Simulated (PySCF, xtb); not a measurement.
Si(F)2(Me)2 (C₂H₆F₂Si), SMILES C[Si](C)(F)F.

Harmonic wavenumbers (cm⁻¹) from GFN2-xTB run with xtb at its own minimum, in rising order: 70, 82, 157, 160, 203, 250, 251, 658, 780, 797, 803, 805, 856, 889, 894, 1382, 1384, 1468, 1471, 1472, 1474, 3034, 3038, 3046, 3049, 3051, 3052.

What does B3LYP-D3(BJ)/def2-SVP (PySCF 2.14.0) give at its own minimum? (Estimate from the structure and the level; the computed values follow.)

126, 141, 190, 203, 243, 312, 318, 636, 696, 747, 790, 804, 824, 916, 959, 1284, 1285, 1423, 1426, 1434, 1436, 3035, 3037, 3126, 3128, 3132, 3132. Paired by order, the mean absolute difference is 50 cm⁻¹ and the zero-point energies are 49.4 and 49.7 kcal/mol.
